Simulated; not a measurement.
Al2+, 11 electrons, occupied as [Ne] 3s1 (the NIST ground configuration). All-electron calculation, scalar-relativistic Kohn-Sham, PBE, spin-unpolarised, spherical densities, finite nucleus; Fermi nuclear charge, rms radius 3.061 fm. Program: a radial shooting solver on a logarithmic mesh with Libxc functionals.

Normalised radial functions P(r) = r R(r), r in bohr:

```
   r/bohr * 1s (the largest magnitude, 2.58, reaches the edge; | marks zero)
 0.007019 |            *
  0.01006 |                *
  0.01442 |                      *
  0.02067 |                              *
  0.02939 |                                      *
  0.04212 |                                              *
  0.06038 |                                                     *
  0.08654 |                                                      *
    0.124 |                                                *
   0.1778 |                                   *
   0.2548 |                   *
   0.3653 |       *
   0.5236 | *
   0.7504 *
    1.076 *
    1.529 *
    2.192 *
    3.142 *
    4.504 *
    6.455 *
```

1s: eigenvalue -1532.3 eV, 0 radial nodes, <r> = 0.120 bohr, 90 % of the charge inside 0.215 bohr.

The calculation behind this needed 0.04 s of wall time on one thread (processor not recorded).
